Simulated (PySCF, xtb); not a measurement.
Ga(F)2(OH)(SH2) (F2GaH3OS), SMILES S.[OH][Ga]([F])[F] (of its parts, which are bonded in the computed structure), neutral, multiplicity 1.

GFN2-xTB run with xtb at its own geometry gives an orbital gap of 5.44 eV and a dipole moment of 5.24 D.

Geometry optimised at PBE0-D3(BJ)/def2-SVP. The structure was generated by enumeration; whether it is a known compound was not checked. Other conformers were not sampled.

**Question.** What does PBE/def2-TZVP (PySCF) give? (The exact figures need the calculation; the answer reports its results.)

**Answer.** gap 5.33 eV (levels -7.16 and -1.82 eV), dipole 3.84 D.
